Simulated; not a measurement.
The numbers below are computed, except where a source is named.
The seaborgium ion Sg4+, configuration [Rn] 5f14 6d2. Code: a radial shooting solver on a logarithmic mesh with Libxc functionals. Model: Dirac Kohn-Sham, BLYP, spin-unpolarised, spherical densities, finite nucleus; open shells fill j = l - 1/2 first; Fermi nuclear charge, rms radius 5.97 fm (estimated from 0.836 A^(1/3) + 0.57 fm).

Radial electron density D(r) = 4 pi r^2 rho(r):

```
   r/bohr * D(r) (the largest magnitude, 212, reaches the edge; | marks zero)
 0.002136 |                           *
 0.002487 |                               *
 0.002895 |                                  *
 0.003371 |                                      *
 0.003924 |                                         *
 0.004568 |                                           *
 0.005276 |                                             *
 0.006142 |                                              *
  0.00715 |                                              *
 0.008324 |                                             *
  0.00969 |                                           *
  0.01128 |                                         *
  0.01313 |                                        *
  0.01517 |                                       *
  0.01766 |                                        *
  0.02056 |                                            *
  0.02393 |                                                *
  0.02786 |                                                    *
  0.03243 |                                                      *
  0.03745 |                                                     *
   0.0436 |                                                  *
  0.05076 |                                              *
  0.05909 |                                            *
  0.06879 |                                              *
  0.08009 |                                                   *
  0.09249 |                                                      *
   0.1077 |                                                     *
   0.1254 |                                              *
   0.1459 |                                       *
   0.1699 |                                    *
   0.1978 |                                       *
   0.2284 |                                         *
   0.2659 |                                      *
   0.3096 |                             *
   0.3604 |                    *
   0.4195 |                *
   0.4884 |               *
   0.5686 |               *
   0.6566 |              *
   0.7644 |           *
   0.8899 |        *
    1.036 |     *
    1.206 |    *
    1.404 |  *
    1.622 | *
    1.888 |*
    2.198 |*
    2.558 *
    2.978 *
    3.467 *
    4.004 *
    4.662 *
    5.427 *
```

D(r) has 5 maxima, at r = 0.00650, 0.0338, 0.0970, 0.230, 0.529 bohr, and minima at 0.0147, 0.0596, 0.167, 0.466 bohr, inside which lie 2.19, 10.69, 30.26, 63.72 electrons.

Run time: the run behind this took 0.19 s of wall time on one thread (processor not recorded).
